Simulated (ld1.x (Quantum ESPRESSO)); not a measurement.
## Pseudopotential generation for uranium: TM, PBE, scalar-relativistic.

The input file (ld1.x (Quantum ESPRESSO) 7.5):

```
&input
   title='U', zed=92., rel=1, dft='PBE', iswitch=3,
   config='[Rn] 5f3 6d1 7s2 7p0',
   nld=4, rlderiv=2.95, eminld=-6.0, emaxld=5.0, deld=0.02
 /
 &inputp
   pseudotype=2, tm=.true., lloc=2,
   nlcc=.false.,
   file_pseudopw='U.UPF', file_wfcaegen='ae.wfc', file_wfcncgen='nc.wfc', file_beta='beta', file_chi='chi'
 /
4
6S  1  0   2.00   0.00  1.45  1.45  0.0
6P  2  1   6.00   0.00  1.85  1.85  0.0
5F  4  3   3.00   0.00  1.80  1.80  0.0
6D  3  2   1.00   0.00  2.70  2.70  0.0
 &test
   configts(1)='5f3 6s2 6p6 6d1 7s2 7p0'
 /
```

Command:

```bash
ld1.x < U.in > U.out
```

The program printed (shortened: banner, matrices, multipoles, cross overlaps and the repeated all-electron block are left out):

```
Program LD1 v.7.5
     --------------------------- All-electron run ----------------------------

     U
     scalar relativistic calculation

     atomic number is 92.00
     dft =PBE   lsd =0 sic =0 latt =0  beta=0.20 tr2=1.0E-14
     Exchange-correlation= PBE
                           (   1   4   3   4   0   0   0)
     mesh =1291 r(mesh) =  99.80432 a.u. xmin = -7.00 dx = 0.01250
     1 Ry =  13.60569312 eV, c = 137.03599908

     n l     nl                  e(Ry)          e(Ha)          e(eV)
     1 0     1S 1( 2.00)     -8533.9921     -4266.9960   -116110.8775
     2 0     2S 1( 2.00)     -1595.6238      -797.8119    -21709.5678
     2 1     2P 1( 6.00)     -1324.6349      -662.3175    -18022.5766
     3 0     3S 1( 2.00)      -402.8656      -201.4328     -5481.2661
     3 1     3P 1( 6.00)      -327.6829      -163.8414     -4458.3525
     4 0     4S 1( 2.00)      -102.6681       -51.3340     -1396.8701
     4 1     4P 1( 6.00)       -78.1238       -39.0619     -1062.9286
     3 2     3D 1(10.00)      -262.7084      -131.3542     -3574.3300
     5 0     5S 1( 2.00)       -22.8058       -11.4029      -310.2894
     5 1     5P 1( 6.00)       -15.2301        -7.6151      -207.2163
     4 2     4D 1(10.00)       -53.4993       -26.7496      -727.8950
     6 0     6S 1( 2.00)        -3.5175        -1.7588       -47.8585
     5 2     5D 1(10.00)        -7.2748        -3.6374       -98.9782
     4 3     4F 1(14.00)       -27.3988       -13.6994      -372.7802
     6 1     6P 1( 6.00)        -1.7080        -0.8540       -23.2387
     5 3     5F 1( 3.00)        -0.2456        -0.1228        -3.3418
     6 2     6D 1( 1.00)        -0.1709        -0.0855        -2.3253
     7 0     7S 1( 2.00)        -0.3112        -0.1556        -4.2336
     7 1     7P 1( 0.00)        -0.0845        -0.0422        -1.1493

     final scf error:  3.6E-15 reached in  33 iterations

     Etot =  -55958.130614 Ry,  -27979.065307 Ha, -761349.152877 eV

     Ekin =   65903.134796 Ry,   32951.567398 Ha,  896657.827872 eV
     Encl = -141740.367449 Ry,  -70870.183724 Ha,-1928475.942647 eV
     Eh   =   20822.796685 Ry,   10411.398343 Ha,  283308.581662 eV
     Exc  =    -943.694647 Ry,    -471.847323 Ha,  -12839.619764 eV

     normalization and overlap integrals

     s(1S/1S) =  1.000000  <r> =   0.0136  <r2> =    0.0003  r(max) =   0.0082
     s(2S/2S) =  1.000000  <r> =   0.0573  <r2> =    0.0039  r(max) =   0.0481
     s(2P/2P) =  1.000000  <r> =   0.0534  <r2> =    0.0035  r(max) =   0.0414
     s(3S/3S) =  1.000000  <r> =   0.1478  <r2> =    0.0250  r(max) =   0.1358
     s(3P/3P) =  1.000000  <r> =   0.1521  <r2> =    0.0269  r(max) =   0.1392
     s(4S/4S) =  1.000000  <r> =   0.3201  <r2> =    0.1156  r(max) =   0.3060
     s(4P/4P) =  1.000000  <r> =   0.3449  <r2> =    0.1350  r(max) =   0.3257
     s(3D/3D) =  1.000000  <r> =   0.1383  <r2> =    0.0224  r(max) =   0.1140
     s(5S/5S) =  1.000000  <r> =   0.6669  <r2> =    0.4969  r(max) =   0.6317
     s(5P/5P) =  1.000000  <r> =   0.7513  <r2> =    0.6332  r(max) =   0.7070
     s(4D/4D) =  1.000000  <r> =   0.3580  <r2> =    0.1474  r(max) =   0.3298
     s(6S/6S) =  1.000000  <r> =   1.4710  <r2> =    2.4165  r(max) =   1.3542
     s(5D/5D) =  1.000000  <r> =   0.8832  <r2> =    0.8857  r(max) =   0.8011
     s(4F/4F) =  1.000000  <r> =   0.3546  <r2> =    0.1472  r(max) =   0.2839
     s(6P/6P) =  1.000000  <r> =   1.8201  <r2> =    3.7309  r(max) =   1.6132
     s(5F/5F) =  1.000000  <r> =   1.4985  <r2> =    2.8566  r(max) =   1.0547
     s(6D/6D) =  1.000000  <r> =   3.2870  <r2> =   13.0207  r(max) =   2.4066
     s(7S/7S) =  1.000000  <r> =   4.0642  <r2> =   18.6888  r(max) =   3.5016
     s(7P/7P) =  1.000000  <r> =   6.1180  <r2> =   43.0587  r(max) =   4.9690

     ------------------------ End of All-electron run ------------------------

     --------------------- Generating NC pseudopotential ---------------------

      Generating local pot.: lloc=2, matching radius rcloc =   2.7000

      Wfc   6S  rcut= 1.460  Using Troullier-Martins method

      Wfc   6P  rcut= 1.828  Using Troullier-Martins method

      Wfc   5F  rcut= 1.783  Using Troullier-Martins method

     ------------------- End of pseudopotential generation -------------------

     Computing logarithmic derivative in   2.95790

       Warning: n=4, l=3 expected 0 nodes, found 1
       Setting wfc to zero for this iteration
       (This warning will only be printed once per wavefunction)

       Warning: n=1, l=0 expected 0 nodes, found 1
       Setting wfc to zero for this iteration
       (This warning will only be printed once per wavefunction)

     Computing logarithmic derivative in   2.95790
     Computing the partial wave expansion
     R is outside the sphere for l=    0 j= 0.00
     R is outside the sphere for l=    1 j= 0.00
       no projector for channel:   2
     R is outside the sphere for l=    3 j= 0.00

     ---------------------- Testing the pseudopotential ----------------------

     U
     scalar relativistic calculation

     atomic number is 92.00   valence charge is 14.00
     dft =PBE   lsd =0 sic =0 latt =0  beta=0.20 tr2=1.0E-14
     mesh =1291 r(mesh) =  99.80432 xmin = -7.00 dx = 0.01250

     n l     nl             e AE (Ry)        e PS (Ry)    De AE-PS (Ry)
     4 3     5F   1( 3.00)       -0.24562       -0.24561       -0.00000
     1 0     6S   1( 2.00)       -3.51754       -3.51758        0.00004
     2 1     6P   1( 6.00)       -1.70801       -1.70802        0.00001
     3 2     6D   1( 1.00)       -0.17091       -0.17091       -0.00000
     2 0     7S   1( 2.00)       -0.31116       -0.35277        0.04161  !
     3 1     7P   1( 0.00)       -0.08447       -0.08588        0.00141

     eps = 8.0E-15  iter = 23

     Etot =  -55958.130614 Ry,  -27979.065307 Ha, -761349.152877 eV
     Etotps =  -103.464975 Ry,     -51.732487 Ha,   -1407.712694 eV

     Ekin =      47.680201 Ry,      23.840100 Ha,     648.722181 eV
     Encl =    -197.763352 Ry,     -98.881676 Ha,   -2690.707472 eV
     Ehrt =      88.205276 Ry,      44.102638 Ha,    1200.093913 eV
     Ecxc =     -12.158323 Ry,      -6.079162 Ha,    -165.422416 eV
     Epseu=     -29.428776 Ry,     -14.714388 Ha,    -400.398901 eV

     ---------------------- End of pseudopotential test ----------------------
```

Generation and configuration tests took about 2.9 s on one core of a shared server CPU.
